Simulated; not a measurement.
The gradient vanishes at this geometry of [W(O)F3]+ (point group C3v).

```xyz
5

W     -0.0214    -0.0112     0.0249
O      1.0130     0.5294    -1.1769
F      1.0105    -0.9131     1.2052
F     -1.2315    -1.0748    -0.7972
F     -0.7705     1.4697     0.7441
```
Charge +1, spin multiplicity 1.

Q: Minimum or saddle, according to PBE/def2-TZVP with def2 ECPs, restricted?

A: Minimum. Modes (cm⁻¹): 185, 185, 210, 290, 290, 767, 773, 773, 1073. Spin–orbit coupling is left out, which matters for heavy atoms.
